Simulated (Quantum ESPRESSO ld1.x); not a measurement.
Cf I, 98 electrons, occupied as [Rn] 5f10 7s2. Method: Dirac Kohn-Sham, OLYP, spin-unpolarised, spherical densities, point nucleus; open shells fill j = l - 1/2 first; computed with ld1.x of Quantum ESPRESSO 7.5.

Normalised radial functions P(r) = r R(r) (large component), r in bohr:

r	5f5/2	7s1/2
0.0006058	0.0000	0.0173
0.001003	0.0000	0.0234
0.001673	0.0000	0.0306
0.00277	0.0000	0.0373
0.004585	0.0000	0.0401
0.007651	0.0001	0.0321
0.01266	0.0005	0.0056
0.02096	0.0029	-0.0369
0.03498	0.0151	-0.0582
0.0579	0.0648	0.0030
0.09585	0.2125	0.0827
0.1599	0.4576	-0.0317
0.2647	0.4385	-0.0879
0.4382	-0.2389	0.1520
0.7313	-0.9465	-0.0707
1.21	-0.8381	-0.2163
2.004	-0.3946	0.2787
3.344	-0.1150	0.5621
5.535	-0.0214	0.3354
9.162	-0.0020	0.0803
15.29	0.0000	0.0042

5f5/2: eigenvalue -4.787 eV, 1 radial node at r = 0.382 bohr, <r> = 1.18 bohr, 90 % of the charge inside 1.91 bohr. 7s1/2: eigenvalue -3.623 eV, 6 radial nodes at r = 0.0136, 0.0571, 0.147, 0.320, 0.672, 1.56 bohr, <r> = 4.01 bohr, 90 % of the charge inside 6.03 bohr.

The calculation behind this took 1.3 s on one thread (processor not recorded).
